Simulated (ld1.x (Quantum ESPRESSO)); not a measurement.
# nobelium PAW: all-electron and pseudo phase curves

| Quantity | Value |
| --- | --- |
| Element | nobelium |
| Generator | ld1.x (Quantum ESPRESSO) 7.5 |
| Type | PAW |
| Functional | LDA (PZ) |
| Relativity | fully relativistic |
| Frozen core | [Xe] 4f14 5d10 6s2 |
| Valence charge | 22 |
| Reference configuration | 5f13.5 6p6 6d0.5 7s2 7p0 |
| Partial waves | 7s (bound): rcut 2.65, rcutus 2.90 bohr; 7s channel at 2.1 Ry: rcut 2.65, rcutus 2.90 bohr; 6p (bound): rcut 2.05, rcutus 2.60 bohr; 7p (bound, empty): rcut 2.05, rcutus 2.60 bohr; 6d (bound): rcut 3.30, rcutus 4.10 bohr; 6d channel at 5.2 Ry: rcut 3.30, rcutus 4.10 bohr; 5f (bound): rcut 0.80, rcutus 1.00 bohr; 5f channel at 1.85 Ry: rcut 0.80, rcutus 1.00 bohr |
| Local potential | all-electron potential smoothed inside 4.05 bohr (lloc = -1) |
| Core correction | Bessel-smoothed model core inside 0.70 bohr |
| Augmentation charge | BESSEL, radius 0.90 bohr |

Open shells are filled in proportion to 2j + 1 (rel_dist='average').

The phase is arctan(r·u′/u) with u = r·R(r), unwrapped; energies in Ry, scanned from -4 to 5 Ry. A pole is an energy at which the radial function vanishes at the test radius. The pseudo phase is shifted by a multiple of π to meet the all-electron one at the reference energy, and phase errors are pseudo minus all-electron; the curves can meet again beyond the range given. Levels narrower than the energy grid can be missing from the lists of poles.

| channel | radius (bohr) | reference energy (Ry) | poles, all-electron | poles, pseudo | unbroken range about the reference energy with phases within 0.05 rad | phase error 1 Ry above the reference energy (rad) |
| --- | --- | --- | --- | --- | --- | --- |
| s | 4.45 | -0.36 | -0.03, 2.70 | -0.03, 2.70 | below 4.3 | -0.000 |
| p1/2 | 4.45 | -0.12 | 0.49, 3.38 | 0.49, 3.52 | below 1.5 | +0.003 |
| d3/2 | 4.45 | -0.10 | 0.06, 2.07 | 0.08, 3.49 | below 0.2 | +1.277 |
| d5/2 | 4.45 | -0.07 | 0.14, 2.19 | 0.15, 2.71 | below 0.5 | +0.636 |
| f5/2 | 4.45 | -0.72 | 1.57, 4.19 | 1.57, 4.33 | below 2.6 | +0.003 |
| f7/2 | 4.45 | -0.54 | -0.53, 1.59, 4.24 | -0.53, 1.59, 4.38 | below 2.6 | +0.006 |

The ghost test of this file was not conclusive.

Phases in the p1/2 channel:

```json
{"E (Ry)": "-4.00", "all-electron": "1.454", "pseudo": "1.455"}
{"E (Ry)": "-3.76", "all-electron": "1.451", "pseudo": "1.451"}
{"E (Ry)": "-3.52", "all-electron": "1.446", "pseudo": "1.446"}
{"E (Ry)": "-3.28", "all-electron": "1.441", "pseudo": "1.441"}
{"E (Ry)": "-3.04", "all-electron": "1.430", "pseudo": "1.430"}
{"E (Ry)": "-2.80", "all-electron": "1.430", "pseudo": "1.430"}
{"E (Ry)": "-2.56", "all-electron": "1.423", "pseudo": "1.423"}
{"E (Ry)": "-2.32", "all-electron": "1.414", "pseudo": "1.414"}
{"E (Ry)": "-2.08", "all-electron": "1.403", "pseudo": "1.403"}
{"E (Ry)": "-1.84", "all-electron": "1.391", "pseudo": "1.391"}
{"E (Ry)": "-1.60", "all-electron": "1.375", "pseudo": "1.375"}
{"E (Ry)": "-1.36", "all-electron": "1.353", "pseudo": "1.353"}
{"E (Ry)": "-1.12", "all-electron": "1.323", "pseudo": "1.323"}
{"E (Ry)": "-0.88", "all-electron": "1.276", "pseudo": "1.276"}
{"E (Ry)": "-0.64", "all-electron": "1.190", "pseudo": "1.190"}
{"E (Ry)": "-0.40", "all-electron": "0.972", "pseudo": "0.972"}
{"E (Ry)": "-0.16", "all-electron": "-0.045", "pseudo": "-0.045"}
{"E (Ry)": "0.08", "all-electron": "-1.232", "pseudo": "-1.231"}
{"E (Ry)": "0.32", "all-electron": "-1.490", "pseudo": "-1.489"}
{"E (Ry)": "0.56", "all-electron": "-1.599", "pseudo": "-1.597"}
{"E (Ry)": "0.80", "all-electron": "-1.675", "pseudo": "-1.673"}
{"E (Ry)": "1.04", "all-electron": "-1.755", "pseudo": "-1.749"}
{"E (Ry)": "1.28", "all-electron": "-1.875", "pseudo": "-1.861"}
{"E (Ry)": "1.52", "all-electron": "-2.159", "pseudo": "-2.106"}
{"E (Ry)": "1.76", "all-electron": "-3.252", "pseudo": "-3.009"}
{"E (Ry)": "2.00", "all-electron": "-4.220", "pseudo": "-4.130"}
{"E (Ry)": "2.24", "all-electron": "-4.467", "pseudo": "-4.432"}
{"E (Ry)": "2.48", "all-electron": "-4.568", "pseudo": "-4.547"}
{"E (Ry)": "2.72", "all-electron": "-4.625", "pseudo": "-4.609"}
{"E (Ry)": "2.96", "all-electron": "-4.664", "pseudo": "-4.650"}
{"E (Ry)": "3.20", "all-electron": "-4.693", "pseudo": "-4.681"}
{"E (Ry)": "3.44", "all-electron": "-4.718", "pseudo": "-4.705"}
{"E (Ry)": "3.68", "all-electron": "-4.741", "pseudo": "-4.727"}
{"E (Ry)": "3.92", "all-electron": "-4.765", "pseudo": "-4.748"}
{"E (Ry)": "4.16", "all-electron": "-4.791", "pseudo": "-4.771"}
{"E (Ry)": "4.40", "all-electron": "-4.825", "pseudo": "-4.796"}
{"E (Ry)": "4.64", "all-electron": "-4.872", "pseudo": "-4.829"}
{"E (Ry)": "4.88", "all-electron": "-4.955", "pseudo": "-4.876"}
```

Time and hardware: the run behind this took 2.5 s of wall time on one thread (processor not recorded).
